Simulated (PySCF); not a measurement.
Broadened absorption spectrum of 3-methylpyridine

3-methylpyridine, C6H7N.
SMILES with atom numbers: `[CH3:1][c:2]1[cH:3][cH:4][cH:5][n:6][cH:7]1` (hydrogens: H8, H9, H10 on C1; H11 on C3; H12 on C4; H13 on C5; H14 on C7)

Level of theory: PySCF 2.14.0, density-fitted response routines, TDDFT PBE0/def2-SVPD, vertical, gas phase, core orbitals frozen in the response. Geometry: GFN2-xTB; no solvent, vibrations or thermal averaging. GFN2-xTB frequencies show an imaginary mode (30i cm⁻¹), so this geometry is no minimum at that level.

Computed states:

| state | E (eV) | f |
| --- | --- | --- |
| S1 | 4.82 | 0.0040 |
| S2 | 5.19 | 0.0001 |
| S3 | 5.52 | 0.048 |
| S4 | 6.31 | 0.060 |
| S5 | 7.01 | 0.0013 |
| S6 | 7.03 | 0.0011 |
| S7 | 7.30 | 0.451 |
| S8 | 7.37 | 0.479 |

Broadening: Gaussians 0.25 eV wide at half height, area fixed by f = 4.319×10⁻⁹ ∫ε dν̃. The cross-section is σ = 3.8235×10⁻²¹ ε cm², given in Mb (10⁻¹⁸ cm²). The width is an assumption, not a result. The curve ends short of the highest state used, and states not computed would add to its high-energy end.

**Question.** What does the envelope look like, and where are its maxima?

**Answer.** 
```tsv
λ (nm)	σ (Mb)
183.3	0.06
185.5	0.05
187.7	0.49
189.9	2.83
192.2	10.02
194.4	20.01
196.6	24.91
198.8	19.94
201.1	10.16
203.3	3.59
205.5	0.89
207.7	0.16
209.9	0.04
212.2	0.19
214.4	0.88
216.6	3.01
218.8	7.44
221.1	13.86
223.3	18.77
225.5	19.43
227.7	15.61
230.0	9.62
232.2	4.82
234.4	1.96
236.6	0.67
238.9	0.20
241.1	0.08
243.3	0.09
245.5	0.18
247.7	0.38
250.0	0.72
252.2	1.12
254.4	1.48
256.6	1.66
258.9	1.60
261.1	1.32
263.3	0.96
265.5	0.61
267.8	0.33
270.0	0.16
272.2	0.07
274.4	0.03
276.6	0.01
278.9	0.00
```

Maxima: 257 nm (4.82 eV), ε about 440, made up of S1 (100%); 225 nm (5.52 eV), ε about 5200, made up of S3 (100%); 197 nm (6.31 eV), ε about 6500, made up of S4 (100%) (ε in L mol⁻¹ cm⁻¹; maxima over ε = 5, shares over 10%). At its high-energy end, 6.77 eV, the curve is still rising (ε about 17, from S5 and S6).

**Question.** What would ε be at 6.31 eV, the highest of these maxima, with half the width (0.125 eV)?

**Answer.** About 13000 L mol⁻¹ cm⁻¹ against 6520, a factor of about 2.00; a lone state at its own centre would give exactly 2.

**Question.** On this curve, what absorbance would a 10⁻⁵ mol/L sample give at 254 nm over a 1 cm path?

**Answer.** 254 nm is 4.881 eV, where ε is about 370 L mol⁻¹ cm⁻¹, so A = ε c l ≈ 0.0037 (Beer–Lambert, with the gas-phase spectrum and the assumed width).

**Question.** Coming from long wavelengths, where does ε first pass 100 L mol⁻¹ cm⁻¹?

**Answer.** At about 267 nm (4.64 eV), 0.18 eV below S1.

The run took 18 s on an x86-64 server with one thread, no GPU (shared host).
